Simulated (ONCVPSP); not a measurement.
# How hard is this phosphorus (P) ONCV potential?

ONCVPSP 4.0.1 input, shortened (lines: element, Z, core and valence counts, functional; n l f; lmax; l rc ep ncon nbas qcut; lloc lpopt rc5 dvloc0; l nproj debl; icmod fcfact rcfact), LDA (Perdew-Wang 92), scalar-relativistic:

```
  P 15.00    3    2  -001012      upf
    1    0    2.00
    2    0    2.00
    2    1    6.00
    3    0    2.00
    3    1    3.00
    2
    0    1.50    0.00    4    7    5.50
    1    1.90    0.00    4    8    5.00
    2    1.50    0.28    3    6    5.80
    4    5    1.40    1.00
    0    2    2.90
    1    1    1.50
    2    2    3.40
    3    4.50    1.35
```

Question: For each optimised wave give the share of its norm inside rc, the residual kinetic energy above qcut (Ha) and the cutoffs (Ha) for errors of 10, 1, 0.1 and 0.01 mHa per electron.

Answer:

```json
{"wave": "3s", "norm inside rc": "0.326", "residual KE": "2.5e-05", "10 mHa": "7.7", "1 mHa": "11.0", "0.1 mHa": "13.6", "0.01 mHa": "19.3"}
{"wave": "s projector 2", "norm inside rc": "0.098", "residual KE": "8.6e-04", "10 mHa": "9.2", "1 mHa": "14.0", "0.1 mHa": "68.8", "0.01 mHa": "81.5"}
{"wave": "3p", "norm inside rc": "0.373", "residual KE": "1.9e-05", "10 mHa": "3.1", "1 mHa": "4.5", "0.1 mHa": "9.5", "0.01 mHa": "18.4"}
{"wave": "d projector 1", "norm inside rc": "0.135", "residual KE": "7.8e-04", "10 mHa": "10.5", "1 mHa": "16.3", "0.1 mHa": "51.0", "0.01 mHa": "84.0"}
{"wave": "d projector 2", "norm inside rc": "0.139", "residual KE": "3.5e-02", "10 mHa": "20.7", "1 mHa": "56.0", "0.1 mHa": "77.9", "0.01 mHa": "109.4"}
```

The occupied waves need 11 Ha and 14 Ha for 1 and 0.1 mHa. The cutoffs count occupied waves only; projector 2 of the d channel, the hardest unoccupied one, needs 56 Ha at the loose tolerance.

The ONCVPSP run behind this needed 3.1 s (wall time) on one thread (processor not recorded).
